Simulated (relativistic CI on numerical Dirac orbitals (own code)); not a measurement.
## Ra¹⁷⁺: computed level list

Calculated at this level of theory: Dirac-Coulomb-Breit CI, orbitals from a KLI potential per configuration, QED by a radiative potential, unscaled Slater integrals (own radial code, finite nucleus).

Configurations in the expansion (outside the closed core [Kr] 4d10 4f14): 5s²5p⁶5d³, 5s²5p⁶5d²5f, 5s²5p⁵5d⁴, 5s²5p⁶5d²6s, 5s²5p⁶5d²5g, 5s5p⁶5d⁴, 5s²5p⁶5d²6p, 5s²5p⁶5d5f6s, 5s²5p⁶5d6s6p, 5s²5p⁶5d²6d, 5s²5p⁶5d5f², 5s²5p⁶5f³, 5s²5p⁶5f²6s, 5s²5p⁶5f²5g, 5s²5p⁶5f²6p, 5s²5p⁶5d6s², 5s²5p⁶5f6s², 5s²5p⁶5g6s², 5s²5p⁶6s²6p, 5s²5p⁶5d5f6p, 5s²5p⁶5f6s6p, 5s²5p⁶5f5g6p, 5s²5p⁶5f6p², 5s²5p⁶5d5g², 5s²5p⁶5f5g², 5s²5p⁶5g²6s, 5s²5p⁶5g³, 5s²5p⁶5g²6p, 5p⁶5d⁵, 5p⁵5d⁶. Double excitations out of closed p, d and f shells are left out; levels of such configurations are missing from the list, as are those of other unlisted configurations, and high levels can miss mixing partners. These lack a partner that the ground configuration has and come out too high: 5s²5p⁶5d²6d.

The lowest level is 5s²5p⁶5d³ ⁴F3/2, with 55 % of that term; Hund's rules for 5s²5p⁶5d³ give ⁴F with J = 3/2, in agreement.

| No. | Configuration | Term | J | E (cm⁻¹) | % | jj configuration (%) |
| --- | --- | --- | --- | --- | --- | --- |
| 1 | 5s²5p⁶5d³ | ⁴F | 3/2 | 0 | 55 | 5d3/2^3 (95) |
| 2 | 5s²5p⁶5d³ | ⁴F | 5/2 | 44763 | 86 | 5d3/2^2 5d5/2 (97) |
| 3 | 5s²5p⁶5d³ | ⁴P | 3/2 | 55354 | 41 | 5d3/2^2 5d5/2 (96) |
| 4 | 5s²5p⁶5d³ | ⁴F | 7/2 | 60683 | 47 | 5d3/2^2 5d5/2 (90) |
| 5 | 5s²5p⁶5d³ | ⁴P | 1/2 | 62983 | 62 | 5d3/2^2 5d5/2 (99) |
| 6 | 5s²5p⁶5d³ | ²G | 9/2 | 64015 | 43 | 5d3/2^2 5d5/2 (96) |
| 7 | 5s²5p⁶5d³ | ⁴P | 5/2 | 93680 | 58 | 5d3/2^2 5d5/2 (78) |
| 8 | 5s²5p⁶5d³ | ⁴F | 7/2 | 105883 | 52 | 5d3/2 5d5/2^2 (93) |
| 9 | 5s²5p⁶5d³ | ⁴F | 9/2 | 112651 | 53 | 5d3/2 5d5/2^2 (92) |
| 10 | 5s²5p⁶5d³ | ⁴P | 3/2 | 118302 | 41 | 5d3/2 5d5/2^2 (98) |
| 11 | 5s²5p⁶5d³ | ²P | 1/2 | 122671 | 62 | 5d3/2 5d5/2^2 (99) |
| 12 | 5s²5p⁶5d³ | ²D | 5/2 | 129538 | 56 | 5d3/2 5d5/2^2 (78) |
| 13 | 5s²5p⁶5d³ | ²H | 11/2 | 130054 | 100 | 5d3/2 5d5/2^2 (100) |
| 14 | 5s²5p⁶5d³ | ²F | 5/2 | 137868 | 42 | 5d3/2 5d5/2^2 (94) |
| 15 | 5s²5p⁶5d³ | ²F | 7/2 | 142792 | 85 | 5d3/2 5d5/2^2 (96) |
| 16 | 5s²5p⁶5d³ | ²D | 3/2 | 165318 | 53 | 5d3/2 5d5/2^2 (71) |
| 17 | 5s²5p⁶5d³ | ²G | 9/2 | 171576 | 54 | 5d5/2^3 (95) |
| 18 | 5s²5p⁶5d³ | ²D | 3/2 | 195386 | 70 | 5d5/2^3 (71) |
| 19 | 5s²5p⁶5d³ | ²D | 5/2 | 209801 | 65 | 5d5/2^3 (90) |
| 20 | 5p⁵5d⁴(3P) | ⁴P° | 3/2 | 678526 | 22 | 5p3/2^3 5d3/2^4 (84) |
| 21 | 5p⁵5d⁴(5D) | ⁶D° | 5/2 | 707345 | 41 | 5p3/2^3 5d3/2^3 5d5/2 (84) |
| 22 | 5p⁵5d⁴(5D) | ⁶D° | 7/2 | 719085 | 42 | 5p3/2^3 5d3/2^3 5d5/2 (65) |
| 23 | 5d²(3F)6s | ⁴F | 3/2 | 720007 | 81 | 5d3/2^2 6s (97) |
| 24 | 5p⁵5d⁴(5D) | ⁶D° | 1/2 | 724129 | 33 | 5p3/2^3 5d3/2^3 5d5/2 (88) |
| 25 | 5p⁵5d⁴(5D) | ⁶D° | 9/2 | 724908 | 28 | 5p3/2^3 5d3/2^3 5d5/2 (72) |
| 26 | 5d²(3F)6s | ⁴F | 5/2 | 725539 | 45 | 5d3/2^2 6s (97) |
| 27 | 5p⁵5d⁴(3P) | ²D° | 3/2 | 731648 | 26 | 5p3/2^3 5d3/2^3 5d5/2 (85) |
| 28 | 5p⁵5d⁴(1G) | ²G° | 7/2 | 741076 | 23 | 5p3/2^3 5d3/2^3 5d5/2 (88) |
| 29 | 5p⁵5d⁴(3F) | ⁴G° | 11/2 | 742103 | 37 | 5p3/2^3 5d3/2^3 5d5/2 (84) |
| 30 | 5p⁵5d⁴(3F) | ⁴D° | 3/2 | 748747 | 24 | 5p3/2^3 5d3/2^3 5d5/2 (74) |
| 31 | 5p⁵5d⁴(5D) | ⁴F° | 5/2 | 750493 | 33 | 5p3/2^3 5d3/2^3 5d5/2 (86) |
| 32 | 5d²(3P)6s | ⁴P | 1/2 | 755563 | 63 | 5d3/2^2 6s (94) |
| 33 | 5p⁵5d⁴(3F) | ⁴D° | 5/2 | 757869 | 29 | 5p3/2^3 5d3/2^3 5d5/2 (69) |
| 34 | 5p⁵5d⁴(3H) | ⁴H° | 9/2 | 763831 | 21 | 5p3/2^3 5d3/2^2 5d5/2^2 (51) |
| 35 | 5p⁵5d⁴(3F) | ⁴F° | 7/2 | 768321 | 28 | 5p3/2^3 5d3/2^2 5d5/2^2 (52) |
| 36 | 5p⁵5d⁴(3H) | ⁴G° | 5/2 | 771233 | 40 | 5p3/2^3 5d3/2^3 5d5/2 (45) |
| 37 | 5p⁵5d⁴(5D) | ⁴F° | 9/2 | 771828 | 27 | 5p3/2^3 5d3/2^3 5d5/2 (52) |
| 38 | 5p⁵5d⁴(5D) | ⁴F° | 7/2 | 772760 | 26 | 5p3/2^3 5d3/2^3 5d5/2 (47) |
| 39 | 5p⁵5d⁴(3G) | ⁴F° | 3/2 | 773412 | 20 | 5p3/2^3 5d3/2^2 5d5/2^2 (84) |
| 40 | 5d²(3F)6s | ⁴F | 7/2 | 775094 | 86 | 5d3/2 5d5/2 6s (99) |
| 41 | 5p⁵5d⁴(3F) | ⁴D° | 1/2 | 775601 | 42 | 5p3/2^3 5d3/2^2 5d5/2^2 (93) |
| 42 | 5d²(3F)6s | ⁴F | 5/2 | 779791 | 52 | 5d3/2 5d5/2 6s (97) |
| 43 | 5p⁵5d⁴(3H) | ⁴H° | 11/2 | 780258 | 31 | 5p3/2^3 5d3/2^2 5d5/2^2 (87) |
| 44 | 5p⁵5d⁴(3D) | ⁴D° | 7/2 | 785698 | 36 | 5p3/2^3 5d3/2^2 5d5/2^2 (87) |
| 45 | 5p⁵5d⁴(3G) | ⁴F° | 5/2 | 787829 | 27 | 5p3/2^3 5d3/2^2 5d5/2^2 (82) |

Energies count from the lowest computed level; ° marks odd parity. Percentages are summed over parent terms; the parents shown are those of the largest component, closed shells are left out there. Filled j subshells are mostly left out of the jj labels.

The mean weight of the leading LS term, summed over parents, in these 45 levels is 46 %, and that of the leading jj configuration (from the same eigenvectors) 84 %, so jj coupling describes them better and the LS labels are nominal.

At this charge energies of transitions that change n are usually good to better than 1 %, and those within a shell (Δn = 0) to a few per cent. Terms inside the open d or f shell come out 10 to 20 % too wide with unscaled integrals.

LS names give the leading component of a level, which can be under half, so a name can repeat, a term be missing and a line seem to break the LS rules.

Cost: the calculation behind this took 4.9 s on one thread of Arm Neoverse N1. The host was shared, so the time is rough.
